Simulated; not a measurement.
All-electron atom: Ac in [Rn] 6d1 7s2 (the NIST ground configuration).

All-electron calculation, Dirac Kohn-Sham, PBE, spin-unpolarised, spherical densities, finite nucleus; open shells fill j = l - 1/2 first; Fermi nuclear charge, rms radius 5.6697 fm. Program: a radial shooting solver on a logarithmic mesh with Libxc functionals.

Energy parts (Ry):
total: -51546.9424
kinetic: 62003.8951
electron-nucleus: -132024.7436
Hartree: 19374.6263
exchange-correlation: -900.7202

Orbitals (lengths in bohr, moments of r in powers of bohr; <r^-3> diverges for s and p1/2):
orbital  occ.  eigenvalue (Ry)  <r^-3>
1s1/2       2        -7846.477       -
2s1/2       2        -1447.099       -
2p1/2       2        -1395.000       -
2p3/2       4        -1156.169   31330
3s1/2       2        -360.7796       -
3p1/2       2        -336.8644       -
3p3/2       4        -282.3325    7660
3d3/2       4        -243.5731    1358
3d5/2       6        -232.3207    1065
4s1/2       2        -89.60562       -
4p1/2       2        -78.89526       -
4p3/2       4        -64.92731    1980
4d3/2       4        -47.62095   326.3
4d5/2       6        -45.03088   249.2
4f5/2       6        -22.35493   59.82
4f7/2       8        -21.70262   56.21
5s1/2       2        -19.18836       -
5p1/2       2        -15.15145       -
5p3/2       4        -12.01989   441.7
5d3/2       4         -6.11655   58.16
5d5/2       6         -5.66305   43.82
6s1/2       2         -2.95118       -
6p1/2       2         -1.83368       -
6p3/2       4         -1.34222   66.85
6d3/2       1         -0.17713   3.664
6d5/2       0         -0.14977   2.566
7s1/2       2         -0.28616       -

The highest occupied level is 6d3/2 at -2.410 eV. The electron density at the nucleus is 4.846e+06 e/bohr^3. Summed over all electrons, <r^2> = 111.0 bohr^2, which gives a Langevin (diamagnetic) susceptibility term of -87.9 x 10^-6 cm^3/mol. The density falls to 0.001 e/bohr^3 at r = 5.54 bohr.

Timing: the calculation behind this took 0.21 s of wall time on one thread (processor not recorded).
